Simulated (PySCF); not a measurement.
## Spectroscopy problems

No solvent model, non-relativistic, one computed conformer, fast rotation and ring inversion assumed for equivalent nuclei. Shieldings: GIAO PBE0/pcSseg-1; GFN2-xTB structure; PySCF 2.14.0 with density-fitted response routines.

Referencing at the same level of theory: $^{1}$H (σref 31.72), $^{13}$C (σref 186.93) vs TMS. Splittings of carbon signals by F and P are missing where no couplings were computed. Where no couplings were computed, multiplicities follow the n + 1 count of equivalent neighbours, and m marks all less simple cases (inequivalent or close neighbours, rings, F or P nearby). Shifts are as computed. Against solution values, carbons near 30 ppm lie about +3 ppm off and those near 130 ppm about +5 ppm. Of 1211 compounds with measured shifts, 218 miss one by over three times the rms of a fit or turn the order of signals round; such compounds aren't used in these exercises.

(1) C5H7F3O. $^{1}$H NMR (300 MHz, computed): δ 6.57 (m, 1H), 5.50 (m, 1H), 5.47 (m, 1H), 4.22 (t, 2H), 2.47 (m, 2H). $^{13}$C{$^{1}$H} NMR (computed): δ 144.5, 130.8, 123.4, 72.8, 39.2. Identify the compound.

(2) C8H11P. $^{1}$H NMR (400 MHz, computed): δ 7.60 (m, 2H), 7.53 (m, 2H), 7.47 (m, 1H), 1.30 (m, 6H). $^{13}$C{$^{1}$H} NMR (computed): δ 153.3 (C), 134.4 (CH), 133.6 (CH), 131.9 (CH), 18.5 (CH3). Give a structure.

(3) C8H11P. $^{1}$H NMR (400 MHz, computed): δ 8.88 (m, 1H), 7.98 (m, 1H), 7.60 (m, 1H), 3.02 (m, 2H), 2.64 (s, 3H), 1.28 (t, 3H). $^{13}$C{$^{1}$H} NMR (computed): δ 186.5, 164.7, 145.2, 138.9, 135.9, 38.1, 27.9, 25.7. Give a structure.

Results:

(1) SMILES C=CCCOC(F)(F)F. Rings plus π bonds: 1 (no ring in the answer). 5 carbon signals for 5 carbons: no two carbons are equivalent. Carbon types of the structure: 1 × C, 1 × CH, 3 × CH2, which accounts for all hydrogens. δC 144.5: alkene CH; as expected for a trigonal carbon in a double bond. δC 130.8: CF3 carbon; 4 electronegative neighbours deshield it. δC 123.4: terminal =CH2 carbon; an sp2 carbon of a C=C bond. δC 72.8: sp3 CH2 bonded to O; pulled downfield by the heteroatom.

The data come from this structure; uniqueness wasn't tested.

(2) SMILES C1=CC=CC=C1P(C)C. 5 carbon signals for 8 carbons: some carbons are equivalent by symmetry or fast rotation. Carbon types of the structure: 1 × C, 5 × CH, 2 × CH3, which accounts for all hydrogens. δC 153.3: substituted aromatic carbon. δC 134.4, 133.6, 131.9: aromatic CH; the aromatic region. δH 7.60, 7.53, 7.47: hydrogen on an aromatic CH; aromatic region. δH 1.30: hydrogen on a methyl carbon bonded to P.

The shifts were computed for this structure.

(3) `CCc1ccc(C)cp1`. 8 carbon signals for 8 carbons: no two carbons are equivalent. Carbon types of the structure: 2 × C, 3 × CH, 1 × CH2, 2 × CH3, which accounts for all hydrogens. δC 186.5, 145.2: substituted aromatic carbon. δC 164.7, 138.9, 135.9: aromatic CH. δC 38.1: sp3 CH2 on an aromatic ring; aliphatic region, no heteroatom directly attached. δH 8.88, 7.98, 7.60: hydrogen on an aromatic CH; the ring current deshields protons in the ring plane.

The shifts were computed for this structure.

Run times: 3 timed runs behind this (PBE0/pcSseg-1 NMR shielding; inputs of 16 to 20 atoms) took 43 to 89 s of wall time each, on one thread of Arm Neoverse N1 (where recorded). Some hosts were shared with other jobs.
